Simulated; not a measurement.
Reactions of C$_{2}$H$_{6}$AlI (`C[CH2][AlH][I]`).

Gas-phase electronic energies from the program, PBE0-D4/def2-TZVP geometries. CCSD(T)/CBS is the MP2 limit (def2-TZVPP, def2-QZVPP) plus CCSD(T) − MP2 in def2-TZVPP, frozen cores. This one scheme is used for every species. Functionals use def2-TZVPP. Triplets are unrestricted, without spin–orbit coupling. def2 core potentials past Kr. For I, Te outer-core shells are correlated without core-valence functions, which leaves a few kJ/mol of doubt a bond. Each species was taken in one conformer, which may not be the lowest.

| reaction | CCSD(T)/CBS(def2) (kJ/mol) |
| --- | --- |
| `C[CH2][AlH][I]` + H₂ → `[CH3][AlH][I]` + CH₄ | -83 |
| `C[CH2][AlH][I]` + H₂Te → `C[CH2][AlH][TeH]` + HI | 35 |
| `C[CH2][AlH][I]` + H₂S → `C[CH2][AlH][SH]` + HI | ? |
| `C[CH2][AlH][I]` → `[CH3][AlH][I]` + `[CH2]` (triplet) | 420 |
| `C[CH2][AlH][I]` + `CSS` → `CCSSC` + `[AlH2][I]` | ? |
| `C[CH2][AlH][I]` + H₂ → `[AlH2][I]` + `CC` | -25 |
| `C[CH2][AlH][I]` + `C#C[SiH](O)F` → `C#C[SiH](F)OC` + `[CH3][AlH][I]` | ? |
| `C[CH2][AlH][I]` + `CF` → `F[CH2][AlH][I]` + `CC` | 18 |
| `C[CH2][AlH][I]` + `Sc1ccccc1` → `CSc1ccccc1` + `[CH3][AlH][I]` | -14 |
| `C[CH2][AlH][I]` + `[CH3][AlH][OH]` → `C[CH2][Al]([CH3])[OH]` + `[AlH2][I]` | 9 |

**Question.** Fill in the missing values. (Best estimate.)

**Answer.** The program gave: `C[CH2][AlH][I]` + H₂S → `C[CH2][AlH][SH]` + HI: +43.2 kJ/mol; `C[CH2][AlH][I]` + `CSS` → `CCSSC` + `[AlH2][I]`: +24.9 kJ/mol; `C[CH2][AlH][I]` + `C#C[SiH](O)F` → `C#C[SiH](F)OC` + `[CH3][AlH][I]`: +40.0 kJ/mol.

Largest T1 diagnostic: 0.013, for `C#C[SiH](O)F`.

Wall-clock times of runs on species here (2 to 16 atoms): PBE0-D4/def2-TZVPP single point (22 runs), 0.05 to 9 s each on 2 to 4 threads, plus one NVIDIA H100 GPU for 2 of the runs; PBE0-D4/def2-TZVP vibrational analysis (19 runs), 0.15 s to 6.4 min each on 2 to 4 threads, plus one NVIDIA H100 GPU for one of the runs. They ran on various AMD EPYC, Arm Neoverse and Intel Xeon processors (where recorded). Some hosts and some GPUs were shared, so the times are rough. The program was a development build.
